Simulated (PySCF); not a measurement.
**Calculated NMR data**

- structure optimised with GFN2-xTB
- PBE0/pcSseg-1 with gauge-including orbitals
- code: PySCF 2.14
- non-relativistic, no solvent model, one conformer, equivalent nuclei averaged

Referencing at the same level of theory: ¹H, ¹³C vs TMS. Splittings of carbon signals by F and P are missing where no couplings were computed. Where no couplings were computed, multiplicities follow the n + 1 count of equivalent neighbours, and m marks all less simple cases (inequivalent or close neighbours, rings, F or P nearby). Shifts are as computed. Against solution values, carbons near 30 ppm lie about +3 ppm off and those near 130 ppm about +5 ppm; carbons on Cl a further +6 ppm. Of 1211 compounds with measured shifts, 218 miss one by over three times the rms of a fit or turn the order of signals round; such compounds aren't used in these exercises. Carbons bonded to Cl come out too deshielded. OH and NH positions are gas-phase values without hydrogen bonding to other molecules.

Compound 1 (C6H5FO). ¹H NMR (500 MHz, computed): δ 7.39 (m, 1H), 7.36 (m, 1H), 7.33 (m, 1H), 7.06 (m, 1H), 5.11 (br s, 1H). ¹³C{¹H} NMR (computed): δ 160.0 (C), 152.1 (C), 130.5 (CH), 124.5 (CH), 122.3 (CH), 121.3 (CH). Structure: `Oc1ccccc1F`.

Compound 2 (C5H6ClFO). ¹H NMR (500 MHz, computed): δ 5.23 (m, 1H), 5.04 (m, 1H), 3.96 (m, 1H), 3.58 (s, 3H). ¹³C{¹H} NMR (computed): δ 167.7 (C), 120.5 (CH), 74.0 (CH), 70.2 (CH), 58.7 (CH3). Structure: SMILES C1=C(F)[C@H](Cl)[C@@H]1OC.

Time and hardware: of two timed runs behind this (PBE0/pcSseg-1 NMR shielding; inputs of 13 to 14 atoms), the shorter needed 17 s of wall time and the longer 40 s, on one thread (processor not recorded).
